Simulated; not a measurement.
Reactions of Cl₃GeH₄NSi, SMILES `[Cl][GeH2][NH][SiH](Cl)Cl`.

Computed with an electronic-structure code on PBE0-D4/def2-TZVP structures; ΔE is electronic, products minus reactants. CCSD(T)/CBS adds triple-zeta CCSD(T) − MP2 to the extrapolated MP2 energy (def2 sets, frozen cores). This one scheme is used for every species. DFT in def2-TZVPP. For Ge outer-core shells are correlated without core-valence functions, which leaves a few kJ/mol of doubt a bond. Scalar relativity is left out up to krypton. One conformer a species, not always the lowest.

```csv
reaction,CCSD/CBS(def2) (eV),PBE0-D4 (eV),CCSD(T)/CBS(def2) (eV)
`[Cl][GeH2][NH][SiH](Cl)Cl` + `O=C[SiH](O)O` → `O=[CH][GeH2][Cl]` + `O[SiH](O)N[SiH](Cl)Cl`,-0.50,-0.53,-0.49
`[Cl][GeH2][NH][SiH](Cl)Cl` + `CO[SiH3]` → `[SiH3]O[SiH](Cl)Cl` + `C[NH][GeH2][Cl]`,-0.77,-0.72,-0.76
`[Cl][GeH2][NH][SiH](Cl)Cl` + `CN[SiH2]Cl` → `C[N]([SiH2]Cl)[GeH2][Cl]` + `N[SiH](Cl)Cl`,0.01,0.02,0.00
`[Cl][GeH2][NH][SiH](Cl)Cl` + `C[SiH2]F` → `F[SiH2][SiH](Cl)Cl` + `C[NH][GeH2][Cl]`,1.84,1.67,1.83
`[Cl][GeH2][NH][SiH](Cl)Cl` + `FC[SiH3]` → `F[CH2][GeH2][Cl]` + `[SiH3]N[SiH](Cl)Cl`,-0.27,-0.25,-0.25
`[Cl][GeH2][NH][SiH](Cl)Cl` + `F[Si](F)(S)Cl` → `F[Si](F)(Cl)[S][GeH2][Cl]` + `N[SiH](Cl)Cl`,-0.29,-0.40,-0.30
`[Cl][GeH2][NH][SiH](Cl)Cl` + `F[SiH2]F` → `F[SiH](F)[SiH](Cl)Cl` + `[NH2][GeH2][Cl]`,1.00,0.80,0.99
`[Cl][GeH2][NH][SiH](Cl)Cl` + CH₃OH → `CO[SiH](Cl)Cl` + `[NH2][GeH2][Cl]`,-0.44,-0.42,-0.43
```

Largest T1 diagnostic: 0.014, for `O=C[SiH](O)O`.

Wall-clock times of runs on species here (5 to 13 atoms): PBE0-D4/def2-TZVPP single point (22 runs), 0.6 to 4.7 s each on 2 to 4 threads, plus one NVIDIA H100 GPU for 4 of the runs; PBE0-D4/def2-TZVP vibrational analysis (17 runs), 4.1 s to 2.9 min each on 2 to 4 threads. They ran on various AMD EPYC, Arm Neoverse and Intel Xeon processors (where recorded). Some hosts and some GPUs were shared with other jobs. The program was a development build.
